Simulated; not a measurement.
Species: Th+. Configuration: [Hg] 6p5.5 6d1 7s2 7p0.5 (fractional occupations, a model configuration). All-electron calculation, scalar-relativistic Kohn-Sham, BLYP, spin-polarised, spherical densities, finite nucleus; open shells are filled with parallel spins first (spin-orbit coupling, left out, can overturn this in heavy ions); Fermi nuclear charge, rms radius 5.7848 fm. Program: a radial shooting solver on a logarithmic mesh with Libxc functionals.

X-ray form factor f0, the Fourier transform of the density (f0(0) = 89):

| sin(theta)/lambda (1/angstrom) | f0 (electrons) |
|---|---|
| 0.05 | 87.345 |
| 0.1 | 83.486 |
| 0.15 | 79.097 |
| 0.2 | 74.858 |
| 0.25 | 70.836 |
| 0.3 | 67.031 |
| 0.4 | 60.165 |
| 0.5 | 54.270 |
| 0.6 | 49.146 |
| 0.8 | 40.741 |
| 1 | 34.354 |
| 1.25 | 28.210 |
| 1.5 | 23.380 |
| 2 | 17.052 |

The calculation behind this took 0.37 s of wall time on one thread (processor not recorded).
